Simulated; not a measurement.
A set of 12 reactions (redistribution), with CCSD(T)/CBS values in kJ/mol:

```tsv
reaction	ΔE
`C[SiH2][NH][AlH2]` + `BCSBO` → `BC[SiH2][NH][AlH2]` + `CSBO`	12.3
`PO[AsH2]` + `[SiH3]CC[SiH3]` → `[SiH3]CC[AsH2]` + `[SiH3]OP`	-102.4
`CC[SiH2]N` + `N[SiH](F)P` → `CC[SiH2]P` + `N[SiH](N)F`	-28.7
`CC[Si]O` + `[F][SnH3]` → `O[SiH]` + `C[CH2][SnH2][F]`	8.7
`CB(F)C=O` + `C#C[SiH2]S[SiH3]` → `C#C[SiH2]B(C)F` + `O=CS[SiH3]`	68.1
`N[SiH]1C=CN1` + `C1O[SiH2]O1` → `C1=C[SiH2]N1` + `N[SiH]1OCO1`	-21.1
`[Cl][GeH2][GeH3]` + `CNBF` → `CN[BH][GeH3]` + `[F][GeH2][Cl]`	106.2
`O[Si](F)(Cl)Cl` + `O[SiH2]S[SiH3]` → `O[SiH2]S[Si](F)(Cl)Cl` + `O[SiH3]`	21.2
`F[SiH2][SiH2]S` + `BO[SiH](C)C` → `BO[SiH2]S` + `C[SiH](C)[SiH2]F`	7.2
`[Br][SnH2][Br]` + `OB(F)Br` → `[OH][SnH2][Br]` + `FB(Br)Br`	148.7
`[F][AlH][PH2]` + `N[SiH2]B(O)Cl` → `[NH2][Al]([F])[PH2]` + `OB([SiH3])Cl`	-59.8
`B[Se]CC` + `[CH3][Sc]1234([OH])[C@H]5[C@@H]1[C@@H]2[C@@H]3[C@H]54` → `B[SeH]` + `CC[C@]12[C@H]3[C@H]4[C@H]5[C@@H]1[Sc]4532([CH3])[OH]`	-12.5
```

Computed with an electronic-structure code on PBE0-D4/def2-TZVP structures; ΔE is electronic, products minus reactants. CBS: MP2 limit from def2 TZ/QZ plus the TZ coupled-cluster correction, frozen cores. This one scheme is used for every species. Functionals use def2-TZVPP. B3LYP here is the variant with VWN-RPA as its local correlation; programs differ in this. def2 core potentials past Kr. For As, Br, Ge, Sc, Se, Sn outer-core shells are correlated without core-valence functions, which leaves a few kJ/mol of doubt a bond. Scalar relativity is left out up to krypton. One conformer a species, not always the lowest. Close contacts that the SMILES don't draw, and that count in the energies: S···B 2.14 Å in `BCSBO`.

Question: Give the mean, mean absolute and largest difference (level minus CCSD(T)/CBS, kJ/mol) for: r2SCAN-D4, PBE0-D4, B3LYP-D4, ωB97X-V, ωB97M-V, PBE, r2SCAN, PBE0, B3LYP, HF/def2-TZVPP, CCSD/def2-TZVPP, MP2/def2-QZVPP, HF/CBS(def2), CCSD/CBS(def2). (An estimate is asked.)

Answer: Computed: 
| level | mean | mean absolute | largest |
| --- | --- | --- | --- |
| r2SCAN-D4 | 1.1 | 4.7 | -18.3 |
| PBE0-D4 | 2.2 | 4.6 | -13.5 |
| B3LYP-D4 | 1.1 | 4.5 | -11.1 |
| ωB97X-V | 1.1 | 3.0 | 8.0 |
| ωB97M-V | 2.5 | 2.9 | 10.0 |
| PBE | 1.3 | 7.4 | -29.7 |
| r2SCAN | 1.4 | 5.1 | -18.9 |
| PBE0 | 2.8 | 5.6 | -15.6 |
| B3LYP | 2.0 | 6.2 | 15.1 |
| HF/def2-TZVPP | 4.2 | 11.0 | -33.4 |
| CCSD/def2-TZVPP | 0.5 | 2.3 | -6.4 |
| MP2/def2-QZVPP | -0.2 | 2.0 | 4.8 |
| HF/CBS(def2) | 4.2 | 11.0 | -33.8 |
| CCSD/CBS(def2) | 0.7 | 2.1 | -6.4 |

The largest T1 diagnostic in the set is 0.017, for `O=CS[SiH3]` (customary mark 0.02).

CCSD(T)/CBS is a level of theory with its own doubt, and the functionals carry their triple-zeta basis error, so these figures describe this set and don't rank the functionals.

Wall-clock times of runs on species here (4 to 23 atoms): PBE0-D4/def2-TZVPP single point (48 runs), 0.3 to 13 s each on 2 to 4 threads, plus one NVIDIA H100 GPU for 3 of the runs; r2SCAN-D4/def2-TZVPP single point (48 runs), 0.8 to 15 s each on 2 to 4 threads, plus one NVIDIA H100 GPU for 3 of the runs; B97M-V/def2-TZVPP single point (34 runs), 1.1 to 20 s each on 2 to 4 threads, plus one NVIDIA H100 GPU for 2 of the runs; wB97M-V/def2-TZVPP single point (48 runs), 1.2 to 27 s each on 2 to 4 threads, plus one NVIDIA H100 GPU for 3 of the runs; PBE0-D4/def2-TZVP relaxation (48 runs), 2.1 s to 3.2 min each on 2 to 4 threads, plus one NVIDIA H100 GPU for 3 of the runs; PBE0-D4/def2-TZVP vibrational analysis (32 runs), 6 s to 6.3 min each on 2 to 4 threads. They ran on various AMD EPYC, Arm Neoverse and Intel Xeon processors (where recorded). Some hosts and some GPUs were shared with other jobs. The program was a development build.
